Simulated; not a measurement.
The gradient vanishes at this geometry of GeH6Si2.

```xyz
9

Ge     0.2600     1.7695     0.0532
Si     1.7614    -0.1958    -0.0735
Si    -1.7439     0.3147     0.0771
H      1.5746    -1.0812     1.1088
H      3.1926     0.2022    -0.1134
H      1.4837    -0.9956    -1.2982
H     -1.8093    -0.5160    -1.1569
H     -3.0007     1.1041     0.1527
H     -1.7184    -0.6018     1.2502
```
Charge 0, spin multiplicity 1.

Task: A frequency calculation with B3LYP (VWN5)/def2-TZVP, restricted follows. What does it show?

Result: Saddle of order 2, 102i, 71i cm⁻¹. Vibrational wavenumbers (cm⁻¹): 102i, 71i, 105, 297, 304, 323 (the lowest ones). The lowest imaginary mode moves mainly H9, H7, H6, H4, H8. Stepping along it and relaxing lowers the energy by 0.56 kcal/mol: the bonds are kept (that point against this one: sorted bond angles differing by up to 8°; H–Si–Ge–Si torsions 30/88/156° against 60/180°), and the point group is then C2 (minimum).
